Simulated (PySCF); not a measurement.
AtPb and its ions

PBE; At def2-SVP with ECP60, Pb def2-SVP with ECP60; scalar-relativistic core potentials (PySCF 2.14). Neutral (UKS): doublet (π ↑), Re = 2.925 Å, ωe = 136 cm⁻¹, De = 2.94 eV, HOMO -3.83 eV, LUMO -3.79 eV.

AtPb⁺ (UKS): singlet (closed shell), Re = 2.804 Å, ωe = 165 cm⁻¹. The energies at the minima are -455.44763 hartree for AtPb and -455.21084 for AtPb⁺.

**Question.** Work out the adiabatic ionisation energy, without and with harmonic zero-point energies (1 hartree = 27.2114 eV, 1 eV = 8065.5 cm⁻¹), and the change of the bond length.

**Answer.** At PBE: 0.23679 hartree = 6.443 eV between the minima; the zero-point term (165.0 − 136.0)/2 cm⁻¹ = +0.002 eV makes it 6.445 eV. Re changes by -12.1 pm against the neutral. The electron leaves a π orbital, and the shorter bond of the ion fits an antibonding orbital, or a change in how ionic the bond is.

Spin–orbit coupling is left out, which matters for elements this heavy, above all for dissociation energies. States were picked by a PBE0 search and need not be the measured ground states.
